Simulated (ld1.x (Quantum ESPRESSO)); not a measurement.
## Np: PAW pseudisation with revPBE, scalar-relativistic reference atom.

```
Element                 : neptunium
Generator               : ld1.x (Quantum ESPRESSO) 7.5
Type                    : PAW
Functional              : revPBE
Relativity              : scalar-relativistic
Frozen core             : [Xe] 4f14 5d10
Valence charge          : 15
Reference configuration : 5f4 6s2 6p6 6d1 7s1.75 7p0.25
Partial waves           : 6s (bound): rcut 1.80, rcutus 1.95 bohr; 7s (bound): rcut 1.80, rcutus 1.95 bohr; 6p (bound): rcut 2.40, rcutus 3.30 bohr; 7p (bound): rcut 2.40, rcutus 3.30 bohr; 6d (bound): rcut 2.60, rcutus 3.60 bohr; 6d channel at 2.85 Ry: rcut 2.60, rcutus 3.60 bohr; 5f (bound): rcut 1.55, rcutus 1.75 bohr; 5f channel at 3.1 Ry: rcut 1.55, rcutus 1.75 bohr
Local potential         : all-electron potential smoothed inside 1.35 bohr (lloc = -2)
Core correction         : a·sin(br)/r model core inside 1.25 bohr
Augmentation charge     : PSQ, radius 1.70 bohr
```

All-electron outer shells of the reference configuration (revPBE, scalar-relativistic, ld1.x):

```
shell  level (eV)  outermost node (bohr)  outermost maximum (bohr)
   5p     -217.72                   0.40                      0.69
   5d     -105.02                   0.42                      0.78
   6s      -50.31                   0.76                      1.32
   6p      -24.35                   0.87                      1.58
   5f       -4.62                   0.43                      1.02
   7s       -4.48                   1.71                      3.42
   6d       -2.51                   1.05                      2.35
   7p       -1.29                   2.17                      4.85
```

**Question.** Does the generator finish with these settings?

**Answer.** Yes, a potential is produced and its reference levels are reproduced.

**Question.** Is the overlap operator S = 1 + Σ q|β⟩⟨β| positive definite (Bessel basis up to 400 Ry)?

**Answer.** No: its lowest eigenvalue is -0.431, in the p channel, so the generalised eigenproblem breaks down once the basis is large enough.

Its largest configuration-test error is -12 meV (5f4 6s2 6p6 6d1 7s0 7p0). Test run stopped at test 4 of 7 (negative rho).

The ghost test of this file was not conclusive. Its overlap operator is not positive definite in a basis up to 400 Ry (lowest eigenvalue p -0.43), so the file is unfit for use: the generalised eigenproblem breaks down once the basis is large enough, and its test numbers describe a broken file.

Cost: the calculation behind this took 2.5 s of wall time on one thread (processor not recorded).
